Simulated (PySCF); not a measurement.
## How the method moves the proton affinities of 1,4-difluorobenzene

Structure: `Fc1ccc(F)cc1` (C6H4F2). Numbering: `[F:1][c:2]1[cH:3][cH:4][c:5]([F:6])[cH:7][cH:8]1` These are map numbers, not IUPAC locants.

All levels share the PBE0-D3(BJ)/def2-SVP structures and the PBE0-D3(BJ)/def2-SVP thermal terms; only the single-point energies (PySCF) change. Values are proton affinities (298 K, kJ/mol).

At BLYP-D3(BJ)/ma-def2-SVP (grid 2, damp 0.5):
| quantity | value |
| --- | --- |
| C3 | 732 |
| C2 | 692 |

Task: What does ωB97X-D3(BJ)/def2-TZVP give?

Result: C3: 739 (change 7); C2: 707 (change 15).

Note: ma-def2-SVP is a small basis, whose errors can reach tens of kJ/mol.

---

## How the method moves the adiabatic energies of losing or gaining an electron of 4-(trifluoromethyl)pyridine

Structure: `FC(F)(F)c1ccncc1` (C6H4F3N).

All levels share the PBE0-D3(BJ)/def2-SVP structures and the PBE0-D3(BJ)/def2-SVP thermal terms; only the single-point energies (PySCF) change. Values are adiabatic energies of losing or gaining an electron (0 K, eV).

| level | ionisation energy to the radical cation | time |
| --- | --- | --- |
| TPSSh-D3(BJ)/cc-pVDZ (grid 3) | 9.14 | 8.3 min |
| M06-2X/aug-pcseg-1 (grid 3) | 9.65 | 15 min |
| ωB97X-D3(BJ)/ma-def2-SVP | 9.68 | – |

Times are wall times for all single points of a level on 1 thread of Arm Neoverse N1, a shared host; the dash marks the run that also made the structures.

The spread: 0.54 eV, from 9.14 to 9.68.

Known limits: ma-def2-SVP is a small basis, whose errors can reach tens of kJ/mol.

---

**`Cc1cc1=O` (C4H4O): adiabatic energies of losing or gaining an electron at several levels**

All levels share the PBE0-D3(BJ)/ma-def2-SVP structures and the PBE0-D3(BJ)/ma-def2-SVP thermal terms; only the single-point energies (PySCF) change. Values are adiabatic energies of losing or gaining an electron (0 K, eV).

Measured (NIST Chemistry WebBook): adiabatic ionisation energy 9.15 eV.

| level | ionisation energy to the radical cation | time |
| --- | --- | --- |
| ωB97X-D3(BJ)/ma-def2-TZVP | 8.92 | – |
| ωB97X-D3(BJ)/6-31G | 8.98 | 22 s |
| M06-2X/6-31+G* (grid 3) | 8.99 | 77 s |

Times are wall times for all single points of a level on 1 thread of Arm Neoverse V2, a shared host; the dash marks the run that also made the structures.

The spread: 0.07 eV, from 8.92 to 8.99.
